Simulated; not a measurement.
Species: CH₇OSi₂, net charge 0, doublet state. It need not be the lowest isomer of its formula. SMILES: [CH2][SiH2]O[SiH3]
Coordinates optimised at B3LYP-D3(BJ)/def2-TZVP:
```xyz
11

C     -2.5327     0.0873     0.0421
Si    -0.9303    -0.6622    -0.4363
O      0.2861     0.2577     0.1635
Si     1.8929     0.5048     0.3415
H     -3.4851    -0.3449    -0.2458
H     -2.6005     0.9935     0.6331
H     -0.8078    -0.7429    -1.9151
H     -0.8155    -2.0445     0.0970
H      2.5396     0.6522    -0.9837
H      2.5118    -0.6375     1.0545
H      2.0888     1.7420     1.1270
```
Charge 0, spin multiplicity 2.

Atomisation energy built up term by term with the program (kcal/mol; UHF references for open shells; valence terms freeze the core; atomic spin-orbit terms are left out). CBS(X,Y): correlation extrapolated as X^-3; Hartree-Fock from the larger set.

```csv
term,basis,kcal/mol
Hartree-Fock,cc-pV(Q+d)Z,?
CCSD correlation,"CBS(cc-pV(T+d)Z,cc-pV(Q+d)Z)",199.07
(T),"CBS(cc-pV(T+d)Z,cc-pV(Q+d)Z)",?
core correlation,cc-pwCVTZ,0.99
scalar relativity (X2C),cc-pVTZ-DK against cc-pVTZ,-1.98
sum: De,,?
```

**Question.** Complete the blanks.

**Answer.** 
- Hartree-Fock, kcal/mol: 689.61
- (T), kcal/mol: 8.97
- sum: De, kcal/mol: 896.7
